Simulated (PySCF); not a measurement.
## Two-component Hartree-Fock for Sg⁸²⁺ (seaborgium, charge +82)

Start: [Ar] 3d6; 3d3/2 filled at m_j = -3/2, -1/2, +1/2, +3/2; 3d5/2 filled at m_j = +3/2, +5/2. Calculated with PySCF 2.14 in an even-tempered Gaussian basis (14 s from 35 bohr⁻², ratio 2.8; 13 p from 45 bohr⁻², ratio 2.8; 8 d from 45 bohr⁻², ratio 2.8; 3 f from 150 bohr⁻², ratio 3): generalised Hartree-Fock with the X2C-1e Hamiltonian and a Gaussian nucleus; one run each with spin-orbit coupling (SO) switched off, then screened by Boettger's factors.

```csv
spinor shell,electrons,"ε, spin-free (eV)","ε, screened SO (eV)",weight of nominal j (screened SO),"rms radius, screened SO (bohr)"
1s1/2,2,-172862.1,-172649.9,1.000,0.0120
2s1/2,2,-39798.7,-39725.2,1.000,0.0489
2p1/2,2,-32639.7,-38761.4,1.000,0.0403
2p3/2,4,-32639.7,-30722.6,1.000,0.0516
3s1/2,2,-14950.6,-14928.1,1.000,0.123
3p1/2,2,-12939.4,-14535.6,1.000,0.115
3p3/2,4,-12939.4,-12415.8,1.000,0.137
3d3/2,4,-11689.7,-11906.7,0.999,0.115
3d5/2,2,-11689.7,-11515.3,0.999,0.120
```

```tsv
quantity	spin-free	screened SO
E (hartree)	-32588.93492	-32837.34636
M_J	4	4
⟨J²⟩	20.000	20.001
⟨L²⟩	6.000	14.332
⟨S²⟩	6.000	2.840
```

Each row is a mean over spinors that exchange with the open shell spreads, by up to 57.508 eV (3p3/2).

Breit and QED terms are absent; they matter most for the inner s and p1/2 levels.

Densities and radii are taken from the X2C orbitals without a picture-change correction, which distorts them close to the nucleus.

Without spin-orbit coupling the j labels of p, d and f shells carry no meaning; the spin-free column gives the mean over the occupied spinors of each nl shell.

Time and hardware: of two timed runs behind this, the shorter took 5.4 s of wall time and the longer 12 s, on one thread of Intel Xeon Platinum 8375C. The hosts were shared with other jobs. Work shared with other runs, such as the integrals, isn't counted.
